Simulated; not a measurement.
Input (MP2/def2-TZVP):

Input:
```yaml
crystal:
  periodic: [false, false, false]
  atoms:
    - {symbol: Li, position_ang: [-0.00000000, -0.00000000, -2.27530728]}
    - {symbol: Na, position_ang: [0.00000000, 0.00000000, 0.62053835]}
basis:
  gaussian:
    orbitals: def2-TZVP
magnetization: {spin_polarized: false}
correlation: {method: mp2, electrons: outside_noble_gas}
relax: {f_tol: 0.003, max_steps: 100}
```

Output:

```
Functional definition: HF
these checks for a lower state are left out or cut short: cluster_reference
integrals: 0.01 GiB planned
468 factors; integrals over basis functions are off by at most 1.3e-4 eV
mean field: 0.06 GiB planned
mean field evaluation 1: about -4606.4735 eV, gradient 2.8e0 eV
mean field evaluation 2: about -4606.4735 eV, gradient 2.8e0 eV
mean field evaluation 4: about -4606.5161 eV, gradient 2.0e-1 eV
mean field evaluation 8: about -4606.5165 eV, gradient 1.4e-5 eV
mean field -4606.51647376 eV, -169.2863580017 hartree, gradient 5.7e-7 eV, S^2 0.000000; 0 other end points of the search recorded, 0 dependent functions left out; unrestricted orbitals would lower it
6 core orbitals not correlated
reference -4606.51647376 eV, -169.2863580017 hartree; 1, 1 occupied and 39, 39 virtual orbitals, 468 factors
densities: 0.06 GiB planned
second order -0.46309696 eV of doubles, -0.00000000 eV of singles
the calculation of the forces begins
relax step   1: F+E_penalty+E_count = -4606.97957072 eV  Δ(F+E_penalty+E_count) = +0.000e0 eV  max|allowed force component| = 1.115e-1 eV/Å  Δτ_max = 0.0000 Å  (33 SCF iters, accepted)
these checks for a lower state are left out or cut short: starts, cluster_reference, orbital_swaps, neighbouring_geometries, increment
integrals: 0.01 GiB planned
468 factors; integrals over basis functions are off by at most 1.1e-4 eV
mean field: 0.06 GiB planned
mean field evaluation 16: about -4606.5215 eV, gradient 3.9e-3 eV
mean field -4606.52151686 eV, -169.2865433322 hartree, gradient 1.6e-6 eV, S^2 0.000000; 0 other end points of the search recorded, 0 dependent functions left out; unrestricted orbitals would lower it
6 core orbitals not correlated
reference -4606.52151686 eV, -169.2865433322 hartree; 1, 1 occupied and 39, 39 virtual orbitals, 468 factors
densities: 0.06 GiB planned
second order -0.46161986 eV of doubles, -0.00000000 eV of singles
the calculation of the forces begins
relax step   2: F+E_penalty+E_count = -4606.98313673 eV  Δ(F+E_penalty+E_count) = -3.566e-3 eV  max|allowed force component| = 5.231e-2 eV/Å  Δτ_max = 0.0219 Å  (31 SCF iters, accepted)
these checks for a lower state are left out or cut short: starts, cluster_reference, orbital_swaps, neighbouring_geometries, increment
integrals: 0.01 GiB planned
468 factors; integrals over basis functions are off by at most 9.5e-5 eV
mean field: 0.06 GiB planned
mean field -4606.52381175 eV, -169.2866276677 hartree, gradient 1.5e-6 eV, S^2 0.000000; 0 other end points of the search recorded, 0 dependent functions left out; unrestricted orbitals would lower it
6 core orbitals not correlated
reference -4606.52381175 eV, -169.2866276677 hartree; 1, 1 occupied and 39, 39 virtual orbitals, 468 factors
densities: 0.06 GiB planned
second order -0.46039746 eV of doubles, -0.00000000 eV of singles
the calculation of the forces begins
mean field evaluation 32: about -4606.5239 eV, gradient 3.9e-3 eV
relax step   3: F+E_penalty+E_count = -4606.98420921 eV  Δ(F+E_penalty+E_count) = -1.072e-3 eV  max|allowed force component| = 3.770e-3 eV/Å  Δτ_max = 0.0193 Å  (30 SCF iters, accepted)
these checks for a lower state are left out or cut short: starts, cluster_reference, orbital_swaps, neighbouring_geometries, increment
integrals: 0.01 GiB planned
468 factors; integrals over basis functions are off by at most 9.6e-5 eV
mean field: 0.06 GiB planned
mean field -4606.52390926 eV, -169.2866312512 hartree, gradient 2.7e-6 eV, S^2 0.000000; 0 other end points of the search recorded, 0 dependent functions left out; unrestricted orbitals would lower it
6 core orbitals not correlated
reference -4606.52390926 eV, -169.2866312512 hartree; 1, 1 occupied and 39, 39 virtual orbitals, 468 factors
densities: 0.06 GiB planned
second order -0.46030581 eV of doubles, -0.00000000 eV of singles
the calculation of the forces begins
relax step   4: F+E_penalty+E_count = -4606.98421507 eV  Δ(F+E_penalty+E_count) = -5.859e-6 eV  max|allowed force component| = 1.422e-4 eV/Å  Δτ_max = 0.0015 Å  (22 SCF iters, accepted)
these checks for a lower state are left out or cut short: cluster_reference
integrals: 0.01 GiB planned
468 factors; integrals over basis functions are off by at most 9.6e-5 eV
mean field: 0.06 GiB planned
mean field -4606.52390926 eV, -169.2866312512 hartree, gradient 2.7e-6 eV, S^2 0.000000; 1 other end points of the search recorded, 0 dependent functions left out; unrestricted orbitals would lower it
6 core orbitals not correlated
reference -4606.52390926 eV, -169.2866312512 hartree; 1, 1 occupied and 39, 39 virtual orbitals, 468 factors
densities: 0.06 GiB planned
second order -0.46030581 eV of doubles, -0.00000000 eV of singles
the calculation of the forces begins
Total energy: -4606.98421507 eV, -169.3035471777 hartree
Atom 0 at     0.000000    -0.000000    -2.317996 Å, force    -0.000000     0.000000    -0.000142 eV/Å
Atom 1 at    -0.000000     0.000000     0.663227 Å, force     0.000000    -0.000000     0.000142 eV/Å
Dipole moment:     0.000000     0.000000     0.142542 e Å
Checks for a lower state left out: cluster_reference
```
